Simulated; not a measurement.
Program: an electronic-structure code. Geometries: PBE0-D4/def2-TZVP. ΔE: electronic, gas phase. CCSD(T)/CBS adds triple-zeta CCSD(T) − MP2 to the extrapolated MP2 energy (def2 sets, frozen cores). This one scheme is used for every species. Functionals use def2-TZVPP. B3LYP here is the variant with VWN-RPA as its local correlation; programs differ in this. Scalar relativity is left out up to krypton. Each species was taken in one conformer, which may not be the lowest.

Consider the substitution at a C–Zn bond: `F[CH2][ZnH]` + `N[SiH2][SiH3]` → `FCN[SiH2][SiH3]` + `[ZnH2]`.

**Question.** Is it downhill or uphill in electronic energy at CCSD(T)/CBS, and by how much? (Best estimate.)

**Answer.** The program gave: Nearly level: ΔE = -0.4 kcal/mol.

**Question.** What do these levels give: PBE-D4, B3LYP-D4, B2PLYP, r2SCAN, B3LYP, MP2/CBS(def2)? (Estimate.)

**Answer.** Computed: PBE-D4 -1.7, B3LYP-D4 -2.1, B2PLYP -1.0, r2SCAN -1.7, B3LYP -0.5, MP2/CBS(def2) 0.3 kcal/mol.

Largest T1 diagnostic among the species: 0.016.

The D4 term adds −1.6 kcal/mol with B3LYP and −1.0 kcal/mol with PBE0; it sums over pairs of atoms, weighted by their polarisabilities, and B3LYP, whose exchange is more repulsive, gets the larger term. In def2-TZVPP, CCSD(T) changes the Hartree–Fock value by +1.6 kcal/mol (the triples alone add −0.1 kcal/mol) and MP2 by +2.4 kcal/mol.

Wall times of runs on species here (3 to 13 atoms): PBE-D4/def2-TZVPP single point (4 runs), 0.85 to 6 s each on 2 to 4 threads; CCSD(T)/def2-TZVPP single point (2 runs), 6.5 s to 5.8 min each on 2 to 4 threads, plus one NVIDIA H100 GPU for one of the runs. They ran on Arm Neoverse V1 or Intel Xeon Platinum 8175M (where recorded). Some hosts and some GPUs were shared, so the times are rough. The program was a development build.
